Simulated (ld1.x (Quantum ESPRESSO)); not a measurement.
**Pseudopotential generation for Hg (Z = 80): ultrasoft, PBE, scalar-relativistic.**

ld1.x (Quantum ESPRESSO) 7.5 was run on this input:

```
&input
   title='Hg', zed=80., rel=1, dft='PBE', iswitch=3,
   config='[Xe] 4f14 5d10 6s1 6p0',
   nld=3, rlderiv=3.05, eminld=-3.0, emaxld=5.0, deld=0.02
 /
 &inputp
   pseudotype=3, tm=.true., lloc=-1, rcloc=2.45,
   nlcc=.false.,
   file_pseudopw='Hg.UPF', file_wfcaegen='ae.wfc', file_wfcncgen='nc.wfc', file_beta='beta', file_chi='chi', file_wfcusgen='us.wfc'
 /
6
6S  1  0   1.00   0.00  2.00  2.55  0.0
6S  1  0   0.00   0.05  2.00  2.55  0.0
6P  2  1   0.00   0.00  2.40  2.80  0.0
6P  2  1   0.00   3.10  2.40  2.80  0.0
5D  3  2  10.00   0.00  1.85  2.55  0.0
5D  3  2   0.00   0.55  1.85  2.55  0.0
 &test
   configts(1)='5d10 6s1 6p0'
 /
```

Command:

```bash
ld1.x < Hg.in > Hg.out
```

Resulting log (shortened: banner, matrices, multipoles, cross overlaps and the repeated all-electron block are left out):

```
[... start of the log left out ...]
     Warning: convergence not achieved
     Computing logarithmic derivative in   3.03965
     Computing the partial wave expansion
     R is outside the sphere for l=    0 j= 0.00
     R is outside the sphere for l=    0 j= 0.00
     R is outside the sphere for l=    1 j= 0.00
     R is outside the sphere for l=    1 j= 0.00
     R is outside the sphere for l=    2 j= 0.00
     R is outside the sphere for l=    2 j= 0.00

     ---------------------- Testing the pseudopotential ----------------------

     Hg
     scalar relativistic calculation

     atomic number is 80.00   valence charge is 12.00
     dft =PBE   lsd =0 sic =0 latt =0  beta=0.20 tr2=1.0E-14
     mesh =1279 r(mesh) =  98.78773 xmin = -7.00 dx = 0.01250

     n l     nl             e AE (Ry)        e PS (Ry)    De AE-PS (Ry)
     3 2     5D   1(10.00)       -1.38485       -1.38485        0.00000
     1 0     6S   1( 1.00)       -1.08135       -1.08136        0.00000
     2 1     6P   1( 0.00)       -0.54743       -0.54743        0.00000

     eps = 1.1E-04  iter =201

     Etot =  -39244.647215 Ry,  -19622.323607 Ha, -533950.626723 eV
     Etotps =   -81.844452 Ry,     -40.922226 Ha,   -1113.550503 eV

     Ekin =      15.633571 Ry,       7.816785 Ha,     212.705564 eV
     Encl =    -168.364946 Ry,     -84.182473 Ha,   -2290.721792 eV
     Ehrt =      70.290539 Ry,      35.145270 Ha,     956.351508 eV
     Ecxc =     -11.346119 Ry,      -5.673059 Ha,    -154.371808 eV
     Epseu=      11.942503 Ry,       5.971251 Ha,     162.486026 eV

     ---------------------- End of pseudopotential test ----------------------
```

The run took about 1.7 s on one core of a shared server CPU.
